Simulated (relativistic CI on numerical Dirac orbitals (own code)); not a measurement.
**One change at a time: U⁸⁶⁺**

Base calculation: Dirac-Coulomb-Breit CI, KLI orbitals optimised for each configuration, model QED, unscaled Slater integrals.

CI space (outside the closed core 1s2): 2s²2p², 2s2p³, 2p⁴, 2s²2p3s, 2s²2p3p, 2p³3s, 2s²2p3d, 2p³3p, 2p³3d, 2s2p²3s, 2s2p²3p, 2s2p²3d, 2s²2p4s, 2s²2p4p, 2s²2p4d, 2s²2p4f, 2s²3s², 2s²3s3p, 2s²3s3d, 2s²2p5s, 2s²3p², 2s²2p5p, 2s²2p5d, 2s²2p5f, 2s²2p5g, 2s2p²4s, 2s²3p3d, 2s2p²4p, 2s2p3s², 2s2p²4d, 2s²3d², 2s2p²4f, 2s2p3s3p, 2s2p3s3d, 2s2p3p², 2s2p3p3d. Levels of other configurations are missing.

Variants: (1) P86 correlation estimate; (2) QED terms removed; (3) one mean potential for all configurations. Shifts of the energy above 2s²2p² ³P0, in eV, for the lowest level and the first level of each name with at least 55 % of one term (blank where a level changes its place among those of its configuration and J or its character, or is not in the variant):

```csv
Level,Base,Δ(1),Δ(2),Δ(3)
2s²2p² ³P0,0.0,0.0,0.0,0.0
2s²2p² ³P1,3991.3,0.0,-0.6,+0.2
2s²2p² ¹D2,4008.0,0.0,-0.6,+0.2
2s²2p² ³P2,8049.2,0.0,-0.6,+0.3
2s²2p² ¹S0,8136.9,0.0,-0.6,+0.3
2s2p³ ³D°3,8439.5,-0.1,+37.5,+0.5
2s2p³ ³P°0,8538.4,-0.1,+37.5,+0.5
2s2p³ ¹D°2,8573.6,-0.1,+37.6,+0.5
2s2p³ ³P°1,8580.3,-0.1,+37.5,+0.5
2p⁴ ³P2,9042.6,-0.3,+75.7,+1.1
2p⁴ ¹S0,9132.7,-0.3,+75.7,+1.2
2p⁴ ³P1,13066.4,-0.3,+75.8,+0.9
2p⁴ ¹D2,13083.2,-0.3,+75.8,+0.9
2p⁴ ³P0,17171.8,-0.3,+75.3,+0.8
2s²2p3s ³P°0,17718.0,+1.3,-4.9,-1.6
2s²2p3s ³P°1,17721.6,+1.3,-5.1,-1.6
2s²2p3p ³D1,17843.4,+1.3,+6.3,-1.3
2s²2p3p ³P0,17918.2,+1.3,+6.5,-1.0
2s2p²3s ³P0,18190.2,+1.2,+33.3,-1.5
2s²2p3d ³F°2,19138.1,+1.2,+8.6,-1.6
2s²2p3s ³P°2,21796.1,+1.3,-4.8,-0.5
2s²2p3s ¹P°1,21808.8,+1.3,-4.9,-0.6
```

At this charge energies of transitions that change n are usually good to better than 1 %, and those within a shell (Δn = 0) to a few per cent.

Ionisation energy from one configuration of each of the two ions, the ground ones as tabulated or assumed: base 31056.6 eV; QED terms removed 31065.3 eV. The NIST ASD value (theoretical) is 31060 ± 240 eV.

LS names give the leading component of a level, which can be under half, so a name can repeat, a term be missing and a line seem to break the LS rules.

Run times: 4 timed runs behind this took 0.96 to 4.2 s of wall time each, on one thread (processor not recorded).
